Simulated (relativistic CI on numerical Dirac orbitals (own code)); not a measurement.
**Line list: Electric-dipole lines, At32+**

These numbers are calculated, not measured: Dirac-Coulomb-Breit CI, KLI orbitals optimised for each configuration, model QED (radiative potential, 1s self-energy scaled to tabulated hydrogen-like ionisation energies), unscaled Slater integrals (own radial code, finite nucleus).

Configurations in the expansion (outside the closed core [Ar] 3d10): 4s2 4p6 4d10 4f7, 4s2 4p6 4d9 4f8, 4s2 4p6 4d10 4f6 5s, 4s2 4p6 4d10 4f5 5s2, 4s2 4p6 4d10 4f6 5p, 4s2 4p5 4d10 4f8, 4s 4p6 4d10 4f8, 4s2 4p6 4d10 4f6 6s, 4p6 4d10 4f9. Levels of other configurations are missing.

```csv
λ vac (nm),Lower,Upper,A (s⁻¹),gf,Branching (%)
6.0468,4s2 4p6 4d10 4f7 8S°_7/2 [2],4s2 4p6 4d10 4f6 5s 4H_9/2 [372],4.02e+06,2.20e-05,13.5
6.1354,4s2 4p6 4d10 4f7 6I°_9/2 [4],4s2 4p6 4d10 4f6 5s 6K_11/2 [382],1.55e+06,1.05e-05,10.3
6.1542,4s2 4p6 4d10 4f7 6I°_9/2 [4],4s2 4p6 4d10 4f6 5s 6G_7/2 [379],3.68e+06,1.67e-05,18.3
6.1663,4s2 4p6 4d10 4f7 6I°_15/2 [10],4s2 4p6 4d10 4f6 5s 4K_15/2 [399],9.24e+05,8.43e-06,4.6
6.1731,4s2 4p6 4d10 4f7 8S°_7/2 [2],4s2 4p6 4d10 4f6 5s 4G_5/2 [349],3.98e+06,1.37e-05,20.8
6.2173,4s2 4p6 4d10 4f7 6I°_11/2 [8],4s2 4p6 4d10 4f6 5s 6H_9/2 [376],1.78e+06,1.03e-05,9.5
6.2338,4s2 4p6 4d10 4f7 6I°_7/2 [5],4s2 4p6 4d10 4f6 5s 6G_9/2 [362],2.28e+06,1.33e-05,12.4
6.2524,4s2 4p6 4d10 4f7 6I°_15/2 [10],4s2 4p6 4d10 4f6 5s 6K_13/2 [377],1.16e+06,9.49e-06,9.3
6.2556,4s2 4p6 4d10 4f7 6I°_15/2 [10],4s2 4p6 4d10 4f6 5s 4L_17/2 [375],1.21e+06,1.28e-05,6.8
6.3216,4s2 4p6 4d10 4f7 6D°_9/2 [11],4s2 4p6 4d10 4f6 5s 4G_11/2 [364],2.85e+06,2.05e-05,13.0
6.3487,4s2 4p6 4d10 4f7 6H°_13/2 [22],4s2 4p6 4d10 4f6 5s 6K_15/2 [386],1.51e+06,1.46e-05,9.8
6.3677,4s2 4p6 4d10 4f7 6I°_9/2 [4],4s2 4p6 4d10 4f6 5s 6F_11/2 [344],8.14e+05,5.94e-06,5.0
6.4201,4s2 4p6 4d10 4f7 6P°_5/2 [3],4s2 4p6 4d10 4f6 5s 6F_7/2 [340],1.17e+06,5.78e-06,3.8
6.5046,4s2 4p6 4d10 4f7 6I°_7/2 [5],4s2 4p6 4d10 4f6 5s 6F_5/2 [337],1.52e+06,5.77e-06,5.6
6.5589,4s2 4p6 4d10 4f7 6P°_5/2 [3],4s2 4p6 4d10 4f6 5s 6F_3/2 [333],2.67e+06,6.88e-06,11.6
6.5602,4s2 4p6 4d10 4f7 4G°_11/2 [23],4s2 4p6 4d10 4f6 5s 6H_9/2 [351],2.26e+06,1.46e-05,18.7
6.5778,4s2 4p6 4d10 4f7 4G°_9/2 [27],4s2 4p6 4d10 4f6 5s 6F_9/2 [356],4.39e+06,2.85e-05,18.3
6.5805,4s2 4p6 4d10 4f7 4L°_17/2 [45],4s2 4p6 4d10 4f6 5s 4L_17/2 [375],2.21e+06,2.58e-05,12.4
6.6274,4s2 4p6 4d10 4f7 6G°_11/2 [14],4s2 4p6 4d10 4f6 5s 6F_9/2 [341],9.13e+06,6.02e-05,30.8
6.6460,4s2 4p6 4d10 4f7 4D°_7/2 [12],4s2 4p6 4d10 4f6 5s 6F_5/2 [337],3.25e+06,1.29e-05,12.0
6.6505,4s2 4p6 4d10 4f7 6G°_13/2 [24],4s2 4p6 4d10 4f6 5s 6F_11/2 [344],2.95e+06,2.35e-05,18.1
6.6839,4s2 4p6 4d10 4f7 4G°_5/2 [13],4s2 4p6 4d10 4f6 5s 6F_5/2 [337],3.61e+06,1.45e-05,13.3
6.6858,4s2 4p6 4d10 4f7 4G°_11/2 [23],4s2 4p6 4d10 4f6 5s 6F_9/2 [341],3.25e+06,2.18e-05,11.0
6.7037,4s2 4p6 4d10 4f7 2L°_15/2 [89],4s2 4p6 4d10 4f6 5s 4K_15/2 [399],4.52e+06,4.87e-05,22.6
6.7163,4s2 4p6 4d10 4f7 2I°_11/2 [48],4s2 4p6 4d10 4f6 5s 6F_9/2 [356],3.94e+06,2.67e-05,16.4
6.7250,4s2 4p6 4d10 4f7 4F°_7/2 [25],4s2 4p6 4d10 4f6 5s 6F_9/2 [341],2.53e+06,1.72e-05,8.5
6.7585,4s2 4p6 4d10 4f7 6P°_5/2 [3],4s2 4p6 4d10 4f6 5s 8F_3/2 [329],1.96e+06,5.36e-06,32.4
6.7646,4s2 4p6 4d10 4f7 4L°_19/2 [66],4s2 4p6 4d10 4f6 5s 6L_19/2 [363],2.57e+06,3.52e-05,43.2
6.9092,4s2 4p6 4d10 4f7 4I°_15/2 [29],4s2 4p6 4d10 4f6 5s 6G_13/2 [335],2.98e+06,2.99e-05,33.7
6.9779,4s2 4p6 4d10 4f7 6P°_3/2 [7],4s2 4p6 4d10 4f6 5s 6D_1/2 [328],7.66e+06,1.12e-05,65.5
```

Terms are leading LS components. Brackets give the number of a level in order of energy, since labels repeat. The list gives strong lines, with weight on those to low levels, without lines whose two gauges differ by over a factor of 2.5, among the lowest 400 of 8566 levels, so that lines to higher ones, which can be the strongest, are missing. Levels whose partners in the same complex of configurations lie outside the list can be far off, and so can their lines. Rates are taken at the computed energies, electric ones in the length gauge.

At this charge energies of transitions that change n are usually good to better than 1 %, and those within a shell (Δn = 0) to a few per cent. Terms inside the open d or f shell come out 10 to 20 % too wide with unscaled integrals.

LS names give the leading component of a level, which can be under half, so a name can repeat, a term be missing and a line seem to break the LS rules.

Timing: the calculation behind this took 11 s of wall time on one thread (processor not recorded).
